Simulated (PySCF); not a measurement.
**Distorted geometries of Tl(CN)3**

Tl(CN)3 (singlet). PySCF 2.14.0, RKS PBE0, Tl def2-SVP with ECP60, C def2-SVP, N def2-SVP; non-relativistic Hamiltonian with scalar-relativistic core potentials where named; density fitting; no spin-orbit coupling. Relaxed geometry:

```xyz
7

Tl    0.5431    0.0000    0.0000
C    -0.5216    0.0000    1.8408
N    -1.1023    0.0000    2.8451
C    -0.5216    0.0000   -1.8408
N    -1.1023    0.0000   -2.8451
C     2.6692    0.0000    0.0000
N     3.8293    0.0000    0.0000
```

Task: Order these distorted geometries by energy above the relaxed one, lowest first.
A.
```xyz
7

Tl    0.5179    0.0236   -0.0186
C    -0.5445   -0.0164    1.8752
N    -1.0702    0.0148    2.8060
C    -0.5195   -0.0192   -1.8298
N    -1.1077    0.0433   -2.8081
C     2.7158   -0.0208   -0.0194
N     3.8019   -0.0252   -0.0052
```
B.
```xyz
7

Tl    0.4731   -0.0671    0.0108
C    -0.4843    0.0978    1.8186
N    -1.0224    0.0273    2.8346
C    -0.4233   -0.0498   -1.8110
N    -1.1467    0.0319   -2.7202
C     2.5613    0.0317   -0.0837
N     3.8359   -0.0717   -0.0491
```
C.
```xyz
7

Tl    0.7911    0.1588    0.0077
C    -0.5141    0.1215    2.0110
N    -1.2843   -0.4255    2.7752
C    -0.4939    0.0067   -2.0432
N    -1.1842    0.1351   -2.9883
C     2.8086    0.0501   -0.0125
N     3.6706   -0.0466    0.2500
```

Result: B (0.90 eV), A (1.12 eV), C (8.42 eV).

Task: Which forces (eV/Å) act in the one that lies 0.90 eV up?

Result: 
```
Tl    0.60   0.34   0.40
C    -0.02  -0.19   0.01
N    -0.48   0.07   0.91
C    -1.50  -0.05  -1.76
N     0.51  -0.06   0.31
C    11.07  -1.01   0.46
N   -10.18   0.90  -0.34
```
Forces carry noise of the integration grid, about 0.01 to 0.03 eV/Å.

Timing: 4 timed runs behind this (inputs of 7 atoms) took 3.8 to 65 s of wall time each, on 2 threads of Arm Neoverse V1. The hosts were shared with other jobs, which can slow a run.
